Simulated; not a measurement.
Species: C6H11, net charge 0, doublet state. It need not be the lowest isomer of its formula. SMILES: [CH2]C/C(C)=C/C
Structure (B3LYP-D3(BJ)/def2-TZVP minimum search):
```
C
C 1 1.3339
H 2 1.0874 1 117.01
C 2 1.4968 3 114.70 1 -179.97
H 4 1.0885 2 113.10 3 -179.87
H 4 1.0942 5 107.76 2 -122.71
H 4 1.0942 5 107.75 6 -114.57
C 1 1.5020 2 125.05 3 -179.77
H 8 1.0874 1 113.21 2 -1.79
H 8 1.0934 9 108.21 5 125.13
H 8 1.0948 9 107.99 10 114.85
C 1 1.5135 2 120.40 3 0.66
H 12 1.0969 1 109.60 2 -125.05
H 12 1.1007 13 105.55 1 -116.72
C 12 1.4895 13 109.30 14 -118.08
H 15 1.0813 12 121.23 13 28.84
H 15 1.0820 16 118.18 12 -171.95
```
Charge 0, spin multiplicity 2.

Wanted: atomisation energy (electronic, to ground-state atoms), in eV. Valence correlation only, unless marked. Open shells are spin-unrestricted. Spin-orbit coupling is left out. Non-relativistic. The coupled-cluster limit lacks core correlation, which all-electron functionals hold. Basis-set limits of correlation are two-point, X^-3; Hartree-Fock from the larger set. [CCSD(T)-MP2]/basis is that difference in the basis named.

| level | program | atomisation energy (eV) | minus last row |
|---|---|---|---|
| SVWN5/def2-TZVPD | unnamed code | 80.65 | 9.67 |
| BLYP/def2-TZVPD | unnamed code | 70.06 | -0.92 |
| r2SCAN-D3(BJ)/def2-TZVPD | unnamed code + dftd3 | 71.39 | 0.41 |
| PBE0/def2-SVP | unnamed code | 72.19 | 1.21 |
| BHLYP-D3(BJ)/def2-TZVPD | unnamed code + dftd3 | 69.67 | -1.31 |
| BHLYP/def2-TZVPD | unnamed code | 69.20 | -1.78 |
| r2SCANh-D4/def2-TZVPD | unnamed code + dftd4 | 71.11 | 0.13 |
| r2SCAN0-D4/def2-TZVPD | unnamed code + dftd4 | 70.73 | -0.25 |
| MP2/cc-pVDZ | unnamed code | 66.93 | -4.05 |
| SCS-MP2/6-31G* | unnamed code | 65.32 | -5.66 |
| CCSD/STO-3G | unnamed code | 74.01 | 3.03 |
| CCSD/6-31G* | unnamed code | 64.77 | -6.21 |
| CCSD(T)/STO-3G | unnamed code | 74.11 | 3.13 |
| CCSD(T)/6-31G* | unnamed code | 65.35 | -5.63 |
| RI-MP2/CBS(cc-pVTZ,cc-pVQZ)+[CCSD(T)-MP2]/cc-pVTZ | unnamed code | 70.98 | 0.00 |
